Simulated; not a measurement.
All-electron atom: Th in [Rn] 6d2 7s2 (the NIST ground configuration). All-electron calculation, scalar-relativistic Kohn-Sham, PBE, spin-polarised, spherical densities, finite nucleus; open shells are filled with parallel spins first (spin-orbit coupling, left out, can overturn this in heavy ions); Fermi nuclear charge, rms radius 5.7848 fm. Program: a radial shooting solver on a logarithmic mesh with Libxc functionals.

Unscreened Slater integrals over Kohn-Sham orbitals (cm^-1). They are taken over the spin-up orbitals.

| integral | value |
|---|---|
| F0(6d,6d) | 64122 |
| F2(6d,6d) | 33228 |
| F4(6d,6d) | 21868 |
| F0(6d,7s) | 54523 |
| G2(6d,7s) | 21006 |
| F0(6d,6p) | 76843 |
| F2(6d,6p) | 34619 |
| G1(6d,6p) | 36036 |
| G3(6d,6p) | 22558 |
| F0(6d,6s) | 79774 |
| G2(6d,6s) | 17041 |
| F0(7s,7s) | 49342 |
| F0(7s,6p) | 60536 |
| G1(7s,6p) | 5843.4 |
| F0(7s,6s) | 61901 |
| G0(7s,6s) | 2503.5 |
| F0(6p,6p) | 104820 |
| F2(6p,6p) | 57315 |
| F0(6p,6s) | 114270 |
| G1(6p,6s) | 71565 |
| F0(6s,6s) | 128150 |

Derived for the open shells (J is the average intra-shell exchange parameter used in DFT+U). 6d: Racah B = F2/49 - 5 F4/441 = 430.2 cm^-1, C = 35 F4/441 = 1736 cm^-1, C/B = 4.03, F4/F2 = 0.658, J = (F2 + F4)/14 = 3935 cm^-1.

Time and hardware: the calculation behind this needed 0.36 s of wall time on one thread (processor not recorded).
